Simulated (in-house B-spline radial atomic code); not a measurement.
# RPA and G0W0 on TPSS: the tennessine ion Ts⁵⁺

Configuration [Rn] 5f14 6d10 7s2, mean-field start TPSS. Computed with a B-spline radial code for spherical atoms: all electrons, scalar-relativistic (spin-free one-electron X2C), finite nucleus, each spin shell either full or empty, empty states to l = 9 with an (l + 1/2)⁻⁴ tail; G0W0 by contour deformation at full frequency.

The configuration is carried over from the isoelectronic series.

Without the two-electron picture change, the correlation of inner shells comes somewhat too large for so heavy an element.

Command:
```bash
python run_gw.py task.json out
```
Settings (radii: box in bohr, nucleus in fm):
```
Z                        117
electrons                112
configuration            [Rn] 5f14 6d10 7s2
hamiltonian              x2c
method                   tpss,tpss
lmax                     9
rms_radius               6.1289
spin_polarised           False
box_radius               10.43
intervals                66
ion_configuration        [Rn] 5f14 6d10 7s1
```

Time taken, with all properties: 12 s on 1 thread of AMD EPYC 7R13 Processor, on a shared host.

Energies (hartree):

```tsv
term	value
mean-field total	-53041.35361
Hartree-Fock functional on these orbitals	-53024.70749
direct second order	-12.734
second-order exchange	3.0357
SOSEX correction	2.8873
```

Question: What is the RPA correlation energy, and what remains with SOSEX?

Answer: RPA gives -11.279 hartree (-2.74 eV per electron); RPA + SOSEX gives -8.3919, and the second-order doubles -9.6987 hartree (no singles). RPA lacks exchange-type terms and so overcorrelates at short range.

Quasi-particle levels (eV):

| level | occupied | mean field | Σx - vxc | Σc | QP weight | G0W0 |
| --- | --- | --- | --- | --- | --- | --- |
| 7s | yes | -71.46 | -4.72 | ? | ? | ? |
| 6d | yes | -80.57 | -8.01 | -0.50 | 0.953 | -89.08 |
| 7p | no | -48.43 | 5.42 | -1.57 | 0.973 | -44.57 |

G0W0 = mean field + (Σx - vxc) + Σc, with Σc (partial-wave tail included) taken at the quasi-particle energy. Only the outer levels were computed. Levels of low weight are left out.

Question: Where does G0W0 put 7s?

Answer: At -78.27 eV, with Σc = -2.09 eV and a quasi-particle weight of 0.966.

Question: What does it cost to remove one electron (to [Rn] 5f14 6d10 7s1) by differences of total energies, each species on its own start (correlation terms add to the Hartree-Fock functional)?

Answer: TPSS 77.34 eV, Hartree-Fock functional 75.62 eV, + RPA 78.10 eV, + RPA + SOSEX 77.65 eV, + second order 79.31 eV.
